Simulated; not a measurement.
Values are calculated unless marked as measured or tabulated.
Minus the highest occupied eigenvalue as an estimate of the ionisation energy, Sg to Sg15+. The LB94 potential has the -1/r tail that LDA and GGA lack but no energy functional. Code: a radial shooting solver on a logarithmic mesh with Libxc functionals. Model: Dirac Kohn-Sham, LB94 model potential, spin-unpolarised, spherical densities, finite nucleus; open shells fill j = l - 1/2 first; Fermi nuclear charge, rms radius 5.97 fm (estimated from 0.836 A^(1/3) + 0.57 fm).

Sg: configuration [Rn] 5f14 6d4 7s2; HOMO 6d3/2; -e(HOMO) (eV) 8.620; <r> (bohr) 2.16; IE, NIST (eV) 7.8; kind semi-emp.
Sg+: configuration [Rn] 5f14 6d3 7s2; HOMO 6d3/2; -e(HOMO) (eV) 17.969; <r> (bohr) 2.02; IE, NIST (eV) 17.1; kind semi-emp.
Sg2+: configuration [Rn] 5f14 6d3 7s1; HOMO 6d3/2; -e(HOMO) (eV) 27.192; <r> (bohr) 1.95; IE, NIST (eV) 25.8; kind semi-emp.
Sg3+: configuration [Rn] 5f14 6d3; HOMO 6d3/2; -e(HOMO) (eV) 37.268; <r> (bohr) 1.89; IE, NIST (eV) 35.5; kind semi-emp.
Sg4+: configuration [Rn] 5f14 6d2; HOMO 6d3/2; -e(HOMO) (eV) 49.424; <r> (bohr) 1.81; IE, NIST (eV) 47.2; kind semi-emp.
Sg5+: configuration [Rn] 5f14 6d1; HOMO 6d3/2; -e(HOMO) (eV) 62.379; <r> (bohr) 1.74; IE, NIST (eV) 59.3; kind semi-emp.
Sg6+: configuration [Rn] 5f14; HOMO 5f7/2; -e(HOMO) (eV) 106.80; <r> (bohr) 0.862; IE, NIST (eV) 109; kind theory
Sg7+: configuration [Rn] 5f13; HOMO 5f7/2; -e(HOMO) (eV) 128.77; <r> (bohr) 0.844; IE, NIST (eV) 122; kind theory
Sg8+: configuration [Rn] 5f12; HOMO 6p3/2; -e(HOMO) (eV) 148.65; <r> (bohr) 1.31; IE, NIST (eV) 152; kind theory
Sg9+: configuration [Rn] 5f11; HOMO 6p3/2; -e(HOMO) (eV) 167.95; <r> (bohr) 1.28; IE, NIST (eV) 170; kind theory
Sg10+: configuration [Rn] 5f10; HOMO 6p3/2; -e(HOMO) (eV) 187.82; <r> (bohr) 1.25; IE, NIST (eV) 200; kind theory
Sg11+: configuration [Rn] 5f9; HOMO 6p3/2; -e(HOMO) (eV) 208.23; <r> (bohr) 1.23; IE, NIST (eV) 224; kind theory
Sg12+: configuration [Rn] 5f8; HOMO 6p3/2; -e(HOMO) (eV) 229.15; <r> (bohr) 1.20; IE, NIST (eV) 251; kind theory
Sg13+: configuration [Rn] 5f7; HOMO 6p3/2; -e(HOMO) (eV) 250.57; <r> (bohr) 1.18; IE, NIST (eV) 285; kind theory
Sg14+: configuration [Rn] 5f6; HOMO 6p3/2; -e(HOMO) (eV) 272.47; <r> (bohr) 1.16; IE, NIST (eV) 306; kind theory
Sg15+: configuration [Rn] 5f5; HOMO 6p3/2; -e(HOMO) (eV) 294.90; <r> (bohr) 1.14; IE, NIST (eV) 339; kind theory

Reference values: NIST Atomic Spectra Database (exp. = measured, semi-emp. = semi-empirical, theory = theoretical value adopted there). Spin polarisation and multiplet splitting are left out.

Beside tabulated values, note that spin-unpolarised runs miss the spin-polarisation part of the exchange energy of open shells.

Run times: 16 timed runs behind this took 0.23 to 5.6 s of wall time each (median 0.25 s), on one thread (processor not recorded).
